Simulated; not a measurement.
Ds, 110 electrons, occupied as [Rn] 5f14 6d8.75 7s1 7p0.25 (fractional occupations, a model configuration).

Method: Dirac Kohn-Sham, PBE, spin-unpolarised, spherical densities, finite nucleus; open shells fill j = l - 1/2 first; Fermi nuclear charge, rms radius 6.05 fm (estimated from 0.836 A^(1/3) + 0.57 fm); computed with a radial shooting solver on a logarithmic mesh with Libxc functionals.

Energy parts (hartree):
part                        energy
total                  -45061.9201
kinetic                 63027.2066
electron-nucleus      -123600.2907
Hartree                 16188.7438
exchange-correlation     -677.5798

Orbitals (lengths in bohr, moments of r in powers of bohr; r(90%) holds 90 % of the orbital's charge):
| orbital | occ. | eigenvalue (hartree) | <r> | <r^2> | r(90%) | small-component weight |
|---|---|---|---|---|---|---|
| 1s1/2 | 2 | -6695.420 | 0.01017 | 0.0001504 | 0.0193 | 1.96e-01 |
| 2s1/2 | 2 | -1347.945 | 0.04172 | 0.002141 | 0.0673 | 4.83e-02 |
| 2p1/2 | 2 | -1312.758 | 0.03253 | 0.001388 | 0.0569 | 4.89e-02 |
| 2p3/2 | 4 | -953.1888 | 0.04556 | 0.002537 | 0.0743 | 3.74e-02 |
| 3s1/2 | 2 | -358.9838 | 0.1103 | 0.01411 | 0.164 | 1.69e-02 |
| 3p1/2 | 2 | -341.7073 | 0.1021 | 0.01234 | 0.156 | 1.70e-02 |
| 3p3/2 | 4 | -255.1632 | 0.1253 | 0.01831 | 0.188 | 1.36e-02 |
| 3d3/2 | 4 | -227.9039 | 0.1069 | 0.01342 | 0.167 | 1.35e-02 |
| 3d5/2 | 6 | -212.7688 | 0.1133 | 0.01495 | 0.175 | 1.28e-02 |
| 4s1/2 | 2 | -101.1871 | 0.2368 | 0.06356 | 0.340 | 6.56e-03 |
| 4p1/2 | 2 | -92.75903 | 0.2324 | 0.06174 | 0.338 | 6.49e-03 |
| 4p3/2 | 4 | -68.29684 | 0.2750 | 0.08598 | 0.396 | 5.17e-03 |
| 4d3/2 | 4 | -55.11954 | 0.2666 | 0.08191 | 0.394 | 4.94e-03 |
| 4d5/2 | 6 | -51.08999 | 0.2781 | 0.08887 | 0.409 | 4.67e-03 |
| 4f5/2 | 6 | -33.77557 | 0.2577 | 0.07670 | 0.393 | 4.31e-03 |
| 4f7/2 | 8 | -32.59960 | 0.2630 | 0.07977 | 0.400 | 4.20e-03 |
| 5s1/2 | 2 | -25.52747 | 0.4707 | 0.2481 | 0.663 | 2.45e-03 |
| 5p1/2 | 2 | -21.80090 | 0.4791 | 0.2582 | 0.680 | 2.34e-03 |
| 5p3/2 | 4 | -14.91756 | 0.5640 | 0.3571 | 0.799 | 1.81e-03 |
| 5d3/2 | 4 | -9.47463 | 0.5996 | 0.4076 | 0.865 | 1.57e-03 |
| 5d5/2 | 6 | -8.48947 | 0.6257 | 0.4437 | 0.903 | 1.46e-03 |
| 6s1/2 | 2 | -4.31883 | 0.9784 | 1.067 | 1.38 | 6.96e-04 |
| 6p1/2 | 2 | -3.02406 | 1.052 | 1.240 | 1.50 | 6.02e-04 |
| 5f5/2 | 6 | -2.14579 | 0.7448 | 0.6486 | 1.13 | 1.02e-03 |
| 5f7/2 | 8 | -1.94897 | 0.7635 | 0.6821 | 1.16 | 9.82e-04 |
| 6p3/2 | 4 | -1.68318 | 1.298 | 1.893 | 1.86 | 3.98e-04 |
| 7s1/2 | 1 | -0.30588 | 2.641 | 7.941 | 3.90 | 9.01e-05 |
| 6d3/2 | 4 | -0.28341 | 1.829 | 3.940 | 2.81 | 2.00e-04 |
| 6d5/2 | 4.75 | -0.19401 | 2.015 | 4.851 | 3.15 | 1.66e-04 |
| 7p1/2 | 0.25 | -0.09302 | 3.620 | 15.47 | 5.64 | 4.50e-05 |
| 7p3/2 | 0 | -0.02947 | 5.475 | 36.07 | 8.71 | 1.73e-05 |

The highest occupied level is 7p1/2 at -2.531 eV. The density falls to 0.001 e/bohr^3 at r = 4.50 bohr. The electron density at the nucleus is 2.917e+07 e/bohr^3.

Run time: the calculation behind this took 0.26 s of wall time on one thread (processor not recorded).
